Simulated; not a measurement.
Reactions of CH7NSn (`C[NH][SnH3]`).

Calculated with an electronic-structure code (gas phase, PBE0-D4/def2-TZVP geometries, no zero-point term in ΔE). CCSD(T)/CBS adds triple-zeta CCSD(T) − MP2 to the extrapolated MP2 energy (def2 sets, frozen cores). This one scheme is used for every species. Functionals use def2-TZVPP. B3LYP here is the variant with VWN-RPA as its local correlation; programs differ in this. Open shells (•) are unrestricted, without spin–orbit coupling. Elements past krypton have def2 core potentials. For Br, Ge, In, Se, Sn outer-core shells are correlated without core-valence functions, which leaves a few kJ/mol of doubt a bond. Scalar relativity is left out up to krypton. One conformer a species, not always the lowest.

```tsv
reaction	CCSD(T)/CBS(def2) (kJ/mol)
`C[NH][SnH3]` + `C[SiH2]C` → `CC[SiH2]C` + `[NH2][SnH3]`	-32
`C[NH][SnH3]` + HBr → `[Br][SnH3]` + CH₃NH₂	-117
`C[NH][SnH3]` + `[SiH]S` → `CS[SiH]` + `[NH2][SnH3]`	-38
`C[NH][SnH3]` + `C[SeH]` → `C[Se][SnH3]` + CH₃NH₂	-89
`C[NH][SnH3]` → `N[CH2][SnH3]`	17
`C[NH][SnH3]` → `C[NH]`• + `[SnH3]`•	?
`C[NH][SnH3]` + `[Cl][In]([Cl])[GeH3]` → `[GeH3][SnH3]` + `C[NH][In]([Cl])[Cl]`	-1
`C[NH][SnH3]` → `[CH2]` (triplet) + `[NH2][SnH3]`	392
`C[NH][SnH3]` + `C=[N][GeH3]` → `C=[N][SnH3]` + `C[NH][GeH3]`	?
`C[NH][SnH3]` + `N[SiH3]` → `[SiH3][NH][SnH3]` + CH₃NH₂	?
```

Task: Fill in the missing values. (An estimate is asked.)

Result: The calculation gave: `C[NH][SnH3]` → `C[NH]`• + `[SnH3]`•: +308.6 kJ/mol; `C[NH][SnH3]` + `C=[N][GeH3]` → `C=[N][SnH3]` + `C[NH][GeH3]`: -3.1 kJ/mol; `C[NH][SnH3]` + `N[SiH3]` → `[SiH3][NH][SnH3]` + CH₃NH₂: -17.7 kJ/mol.

Largest T1 diagnostic: 0.016, for `[SiH]S`.

Wall-clock times of runs on species here (2 to 14 atoms): PBE0-D4/def2-TZVPP single point (23 runs), 0.5 to 4.9 s each; PBE0-D4/def2-TZVP relaxation (23 runs), 2.4 s to 1.9 min each; CCSD(T)/def2-TZVPP single point (23 runs), 0.89 s to 3.3 min each; PBE0-D4/def2-TZVP vibrational analysis (23 runs), 1.9 s to 3.2 min each. They ran on 2 to 4 threads of various AMD EPYC, Arm Neoverse and Intel Xeon processors (where recorded). Some hosts were shared with other jobs. The program was a development build.
